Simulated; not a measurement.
Values are calculated unless marked as measured or tabulated.
Task: The mean radii <r> (bohr) of the occupied orbitals of an atom or ion are listed with their occupations. Level of theory: Dirac Kohn-Sham, PBE, spin-unpolarised, spherical densities, finite nucleus; Fermi nuclear charge, rms radius of each element as measured or else 0.836 A^(1/3) + 0.57 fm (a radial shooting solver on a logarithmic mesh with Libxc functionals).

| orbital | occ. | <r> |
|---|---|---|
| 1s1/2 | 2 | 0.01106 |
| 2s1/2 | 2 | 0.04547 |
| 2p1/2 | 2 | 0.03592 |
| 2p3/2 | 4 | 0.04810 |
| 3s1/2 | 2 | 0.1195 |
| 3p1/2 | 2 | 0.1111 |
| 3p3/2 | 4 | 0.1328 |
| 3d3/2 | 4 | 0.1136 |
| 3d5/2 | 6 | 0.1197 |
| 4s1/2 | 2 | 0.2570 |
| 4p1/2 | 2 | 0.2531 |
| 4p3/2 | 4 | 0.2937 |
| 4d3/2 | 4 | 0.2861 |
| 4d5/2 | 6 | 0.2974 |
| 4f5/2 | 6 | 0.2781 |
| 4f7/2 | 8 | 0.2834 |
| 5s1/2 | 2 | 0.5163 |
| 5p1/2 | 2 | 0.5285 |
| 5p3/2 | 4 | 0.6119 |
| 5d3/2 | 4 | 0.6599 |
| 5d5/2 | 6 | 0.6872 |
| 6s1/2 | 2 | 1.113 |
| 6p1/2 | 2 | 1.219 |
| 6p3/2 | 4 | 1.483 |
| 5f5/2 | 6 | 0.8873 |
| 5f7/2 | 8 | 0.9136 |
| 7s1/2 | 2 | 2.908 |
| 6d3/2 | 0.8 | 2.200 |
| 6d5/2 | 1.2 | 2.363 |

Name the element and its charge. Open shells, if any, are shared by 2j + 1.

Result: Z = 105, dubnium, charge +1: Db+ in [Rn] 5f14 6d2 7s2. The 1s radius gives Z: for a bare nucleus <r> = (2 gamma + 1)/(2Z) with gamma = sqrt(1 - (Z/c)^2), 0.01088 bohr for Z = 105, and screening makes it slightly larger (0.01106 here). The occupations add up to 104, and the charge is Z minus that.

The calculation behind this needed 0.22 s on one thread (processor not recorded).
